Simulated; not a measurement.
Input file for the program: U-CCSD(T)/cc-pVTZ on BH6N (SMILES B.N), a point of a bond scan (R = 2.032 Å).

Input:
```yaml
crystal:
  periodic: [false, false, false]
  atoms:
    - {symbol: B, position_ang: [0.24110658, 0.71646625, 0.54143343]}
    - {symbol: H, position_ang: [1.06053104, 0.26654095, 1.30683230]}
    - {symbol: H, position_ang: [0.69017431, 1.54276761, -0.21704457]}
    - {symbol: H, position_ang: [-0.78508878, 1.06009332, 1.07861883]}
    - {symbol: N, position_ang: [-0.18885986, -0.56121119, -0.42410721]}
    - {symbol: H, position_ang: [-0.97591182, -2.07400511, 0.68063711]}
    - {symbol: H, position_ang: [0.61665346, -0.92530833, -0.92480236]}
    - {symbol: H, position_ang: [-0.88339810, -0.28033829, -1.11028583]}
basis:
  gaussian:
    orbitals: cc-pVTZ
correlation: {method: ccsd_t, electrons: outside_noble_gas}
scf: {omitted_lower_state_checks: [cluster_reference]}
magnetization: {spin_polarized: true, initial_magnetization: 0}
```

The head of its log:

```
WARN dft: RAYON_NUM_THREADS=1 ignored (pool sized by the plan → 1); use --threads N
Functional definition: HF
these checks for a lower state are left out or cut short: cluster_reference
integrals: 0.51 GiB planned
800 factors; integrals over basis functions are off by at most 9.9e-4 eV
mean field: 0.34 GiB planned
mean field evaluation 1: about -2239.8830 eV, gradient 2.2e1 eV
mean field evaluation 2: about -2239.8858 eV, gradient 2.2e1 eV
mean field evaluation 4: about -2243.4155 eV, gradient 2.7e0 eV
mean field evaluation 8: about -2243.5213 eV, gradient 8.6e-2 eV
mean field evaluation 16: about -2245.1698 eV, gradient 5.8e-2 eV
mean field evaluation 32: about -2245.1689 eV, gradient 2.9e-6 eV
mean field evaluation 64: about -2243.5214 eV, gradient 1.4e-4 eV
mean field -2245.16892799 eV, -82.5084362736 hartree, gradient 2.1e-6 eV, S^2 0.846964; 6 other end points of the search recorded, 0 dependent functions left out
2 core orbitals not correlated
reference -2245.16892799 eV, -82.5084362736 hartree; 7, 7 occupied and 135, 135 virtual orbitals, 800 factors
```

Predict the final total energy.

-82.9016 hartree (reference determinant -82.5084, T1 diagnostic 0.055). Its determinant has ⟨S²⟩ = 0.85, a mixture of spin states.
